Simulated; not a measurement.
## Which method gave which barrier?

Saddle point of C2H8OSi, closed shell (C₂H₈OSi (CC[SiH2]O) → SiH₄O ([OH][SiH3]) + C₂H₄ (C=C); bonds formed: Si1–H4; bonds broken: Si1–C2, C3–H4), PBE0-D4/def2-TZVP structure:

```
12
angstrom
Si 0.4418 0.7459 -0.3361
C -0.0044 -1.3577 0.0379
C -1.1525 -0.7207 0.5172
H -1.0055 0.8669 0.3299
H -0.1576 0.4524 -1.6574
H 1.0531 0.6463 1.0204
O 1.4455 1.9355 -0.9404
H 0.7250 -1.7312 0.7436
H -0.0390 -1.8556 -0.9215
H -2.0591 -0.7128 -0.0777
H -1.2960 -0.5874 1.5838
H 2.0488 2.3183 -0.2999
```

Computed with an electronic-structure code (basis: def2-TZVPP, with def2-QZVPP for the basis limit); correlated methods freeze the cores. Extrapolation: Hartree–Fock as exp(−7.88 √X), correlation as X^−2.97. Four methods, as single points on the PBE0-D4 structures, gave these electronic barriers from the start structure: 59.51, 66.91, 72.66, 89.86 kcal/mol.

Problem. The methods were, in alphabetical order, CCSD(T), HF, r2SCAN-D4, SPW92. Which gave which? (Judge from chemistry; the calculation decides.)

Solution. The calculation gives: SPW92 59.51; r2SCAN-D4 66.91; CCSD(T) 72.66; HF 89.86 kcal/mol. For comparison, CCSD(T) at an estimated basis limit (MP2 extrapolated from triple and quadruple zeta, plus CCSD(T) − MP2 in triple zeta) gives 72.75 kcal/mol.

The T1 diagnostic stays at or below 0.016.

Labels in which every atom is bracketed show which atoms are joined, not bond orders.

For scale, one of the runs: CCSD(T)/def2-TZVPP, 247 basis functions, launched by `dft run in.yaml --threads 4 --pin off --events-out ev --progress --plain --max-ram 9574MiB`. Hardware: 4 CPU threads of an Arm Neoverse V1, shared host. Wall time 120 s; peak host memory 5.1 GiB.
